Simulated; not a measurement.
`CC(C)B(F)F` + CH₃OH → `COB(F)F` + propane at 700 K and 1 bar (ligand exchange at a B–C bond).

Isolated molecules relaxed with PBE0-D4/def2-TZVP; ΔE leaves out vibrations. CCSD(T)/CBS adds triple-zeta CCSD(T) − MP2 to the extrapolated MP2 energy (def2 sets, frozen cores). This one scheme is used for every species. Each species was taken in one conformer, which may not be the lowest.

```csv
species,CCSD(T)/CBS energy (Eh),H − E (kJ/mol),S (J/(mol·K))
`CC(C)B(F)F`,-342.89198,355.8,485.2
CH₃OH,-115.61712,170.8,288.5
`COB(F)F`,-339.57759,197.5,402.1
`CCC`,-118.98051,329.4,356.3
```

H − E and S are ideal-gas, rigid-rotor, harmonic terms from PBE0-D4/def2-TZVP, for one conformer and one mirror image of each species. 1 Eh = 2625.50 kJ/mol, R = 8.31446 J/(mol·K).

Problem. By hand: ΔE, ΔH, ΔS and ΔG.

Solution. ΔE = (-339.57759) + (-118.98051) − (-342.89198) − (-115.61712) = -0.04900 Eh = -128.6 kJ/mol. Δ(H − E) = 197.5 + 329.4 − 355.8 − 170.8 = 0.3, so ΔH = -128.3 kJ/mol. ΔS = 402.1 + 356.3 − 485.2 − 288.5 = -15.3 J/(mol·K). ΔG = -128.3 − 700 × (-15.3)/1000 = -117.6 kJ/mol.

Problem. By hand: the equilibrium constant, and the temperature at which ΔG would vanish if ΔH and ΔS stayed fixed.

Solution. log₁₀ K = −ΔG/(RT ln 10) = 8.8. ΔG = 0 at ΔH/ΔS = 8386 K, far beyond where these terms or the molecules hold.

ΔH outweighs TΔS. A doubt of 5 kJ/mol in ΔE shifts log₁₀ K by 0.4 here. Other conformers and mirror images would add mixing entropy, several J/(mol·K) or more a flexible species. Modes under 60 cm⁻¹, often nearly free rotors, make the harmonic entropy too high. These are equilibria of isolated gas molecules and say nothing of rates. Largest T1 diagnostic: 0.012 (customary marks: 0.02 for closed shells, 0.045 for open ones).

Wall-clock times of runs on species here (6 to 13 atoms): PBE0-D4/def2-TZVP relaxation (4 runs), 6 s to 2 min each; PBE0-D4/def2-TZVP vibrational analysis (4 runs), 29 s to 2.8 min each. They ran on 2 to 4 threads of Arm Neoverse V2 (where recorded). Some hosts were shared with other jobs. The program was a development build.
